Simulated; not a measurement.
Trend from Sc2+ to Lr2+: ionisation energy by Delta-SCF between NIST ground configurations, and size. Method: scalar-relativistic Kohn-Sham, PBE, spin-unpolarised, spherical densities, finite nucleus; Fermi nuclear charge, rms radius of each element as measured or else 0.836 A^(1/3) + 0.57 fm; computed with a radial shooting solver on a logarithmic mesh with Libxc functionals.

species  configuration  IE (eV)  NIST (eV)    kind  -e(HOMO) (eV)  outermost  <r> outermost (bohr)  r at 0.001 e/bohr^3 (bohr)
Sc2+          [Ar] 3d1   24.870     24.757    exp.    17.912 (3d)         3d                  1.57                        3.11
Lu2+     [Xe] 4f14 6s1   21.071     20.959    exp.    17.584 (6s)         6s                  3.06                        4.05
Lr2+     [Rn] 5f14 7s1   21.845      21.80  theory    18.228 (7s)         7s                  2.99                        4.02

Reference values: NIST Atomic Spectra Database (exp. = measured, semi-emp. = semi-empirical, theory = theoretical value adopted there). Spin polarisation and multiplet splitting are left out, so open shells lie too high by an amount that depends on their filling. Spin-orbit splitting is averaged out at the scalar-relativistic level.

Beside tabulated values, note that spin-unpolarised runs miss the spin-polarisation part of the exchange energy of open shells, and scalar-relativistic runs lack spin-orbit coupling.

Cost: 6 timed runs behind this took 0.05 to 0.18 s of wall time each (median 0.14 s), on one thread (processor not recorded).
